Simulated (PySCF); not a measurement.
# What settings do to a single point of Ce(NC)3

The sound run of Ce(NC)3 (singlet in the valence; each metal's 4f electrons, 1 of them, lie in its core potential, out of spins and levels) uses PySCF 2.14.0, RKS TPSS, Ce lcecp-1-SVP with ECP47, N def2-SVP, C def2-SVP; non-relativistic Hamiltonian with scalar-relativistic core potentials where named; density fitting; no spin-orbit coupling, grid (50, 194), threshold 1e-8 Eh and 55 cycles, at the relaxed geometry:

```xyz
7

Ce    0.0000    0.0000    0.0000
N     2.3276    0.0000    0.0000
C     3.5250    0.0000    0.0000
N    -1.1638    2.0157    0.0000
C    -1.7625    3.0527    0.0000
N    -1.1638   -2.0157    0.0000
C    -1.7625   -3.0528    0.0000
```

There Ce1 has a Mulliken charge of 1.41 e and the dipole about the centre of mass is 0.00 D. Each run below changes one thing and starts from free metal ions and neutral atoms unless it says otherwise; with 55 cycles, smearing, a level shift and second-order steps follow where DIIS fails, and their cycles count. Energy shifts count from the sound run. On f atoms grids over 110 angular points are at least (60, 302).

| change | outcome | cycles | energy shift (eV) | largest force component (eV/Å) | charge on Ce1 (e) | dipole about the centre of mass (D) |
| --- | --- | --- | --- | --- | --- | --- |
| start from a density of up to 30 smeared cycles (not counted) | converged | 8 | 0.0000 | 0.01 | 1.41 | 0.00 |

Question: One further run converged with energy shift (eV) -6.34, largest force component (eV/Å) 22.73, charge on Ce1 (e) 1.22, dipole about the centre of mass (D) 2.44. Which change was it?
A. all coordinates × 1.12
B. charge changed by +4, spin kept, limit 80 cycles
C. grid (10, 14)

Answer: C.

Question: And the other changes listed?

Answer: 
```tsv
change	outcome	cycles	energy shift (eV)	largest force component (eV/Å)	charge on Ce1 (e)	dipole about the centre of mass (D)
charge changed by +4, spin kept, limit 80 cycles	not converged	80	–	–	–	–
all coordinates × 1.12	converged	9	3.49	9.11	1.48	0.00
```

Unsound on purpose, so not properties of the compound: grid (10, 14).

Forces carry noise of the integration grid, about 0.01 to 0.03 eV/Å.

No frequency check is given that shows the relaxed geometry to be a minimum. An lcecp potential fixes the number of 4f electrons, so in runs with it no electron can move into or out of that shell.

Timing: 6 timed runs behind this (inputs of 7 atoms; 1 unconverged or failed) lasted 5.2 to 38 s of wall time each (median 22 s), on 2 threads of Arm Neoverse V1. The hosts were shared with other jobs.
